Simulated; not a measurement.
The same path of BH4N + CH4O (12 atoms, charge 0, multiplicity 1) was run twice with different band settings. Lost on the way: O7–H12. Made: B1–O7, N2–H12.

Method: RKS B3LYP/6-31G*.

Relaxed end points:

```xyz
12
Properties=species:S:1:pos:R:3
B 0.201 -0.635 0.286
N 0.115 -0.424 1.668
H -0.745 -0.528 2.192
H 0.928 -0.295 2.257
H 1.271 -0.580 -0.240
H -0.805 -0.853 -0.322
O -0.225 2.590 0.649
C -1.602 2.855 0.450
H -2.112 2.058 -0.113
H -2.146 3.013 1.396
H -1.671 3.778 -0.134
H -0.149 1.738 1.109
```

```xyz
12
Properties=species:S:1:pos:R:3
B -0.058 0.494 0.147
N 0.144 0.131 1.840
H -0.707 0.293 2.381
H 0.423 -0.841 1.972
H 1.019 0.155 -0.293
H -0.999 -0.220 -0.151
O -0.266 1.900 0.068
C -1.568 2.402 0.220
H -2.300 1.839 -0.379
H -1.917 2.379 1.271
H -1.583 3.451 -0.102
H 0.875 0.732 2.221
```

Common settings: climbing image yes; spring 5.0 eV/Å²; optimiser quadratic models (default); start path through a guess of the saddle point; force threshold 0.05 eV/Å; end points relaxed.

| run | movable images | iteration limit |
| --- | --- | --- |
| 1 | 7 | 51 |
| 2 | 1 | 60 |

Task: What does each run give, and how far can it be trusted?

Result: Run 1: converged after 15 iterations, highest image 0.488 eV above the first end. A vibrational analysis at the climbing image gives one clearly imaginary mode, 1245i cm⁻¹: a first-order saddle point.
Run 2: converged after 23 iterations, highest image 0.489 eV above the first end. Another band between the same ends (7 images) ends at a top of the same energy, where a vibrational analysis finds 1 clearly imaginary mode. So few images can step over the top or miss a turn of the path.
The orbitals stay closed-shell, which can raise the energy where a bond breaks towards radicals; this wasn't checked here.

Wall times: B3LYP/6-31G* relaxation (2 runs, 12 atoms), 51 to 53 s each; B3LYP/6-31G* vibrational analysis, 2.7 min; B3LYP/6-31G* path search (2 runs, 12 atoms), 71 s to 5.5 min each. They ran on one thread of AMD EPYC 7R43 (Zen 3). Launch command: `dft run input.yaml --threads 1 --pin off --max-ram 2048MiB --backend cpu --events-out ev --progress --plain --runs-dir out`. The times give a sense of scale, and aren't a controlled comparison. The hosts were shared with other jobs. The program was a development build.
